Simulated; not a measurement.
Reaction (substitution at a C–B bond): `CBCCF` + CH₃OH → `COCCF` + `BC`

Computed with an electronic-structure code on PBE0-D4/def2-TZVP structures; ΔE is electronic, products minus reactants. CCSD(T)/CBS adds triple-zeta CCSD(T) − MP2 to the extrapolated MP2 energy (def2 sets, frozen cores). This one scheme is used for every species. Functionals use def2-TZVPP. Each species was taken in one conformer, which may not be the lowest.

```
             level  ΔE (kcal/mol)
              PBE0           20.1
     HF/def2-TZVPP           16.3
SCS-MP2/def2-QZVPP           19.2
    CCSD/CBS(def2)           19.9
```

(1) What does CCSD(T)/CBS give? (Best estimate.)

Largest T1 diagnostic among the species: 0.011.

## Answers

(1) Computed: +19.9 kcal/mol. The listed levels differ from it by 0.2, -3.6, -0.7, 0.0 kcal/mol.

In def2-TZVPP, CCSD(T) changes the Hartree–Fock value by +2.6 kcal/mol (the triples alone add +0.0 kcal/mol) and MP2 changes it by +3.8 kcal/mol.

CCSD(T)/CBS has its own doubt, a few kJ/mol and more with outer-core shells, so smaller differences from it don't rank the levels.

Wall times of runs on species here (6 to 13 atoms): PBE0-D4/def2-TZVPP single point (4 runs), 1.2 to 2.3 s each; CCSD(T)/def2-TZVPP single point (4 runs), 6.5 s to 2.7 min each. They ran on 2 to 4 threads of Arm Neoverse V1 or Intel Xeon at 2.8 GHz (where recorded). Some hosts were shared with other jobs. The program was a development build.
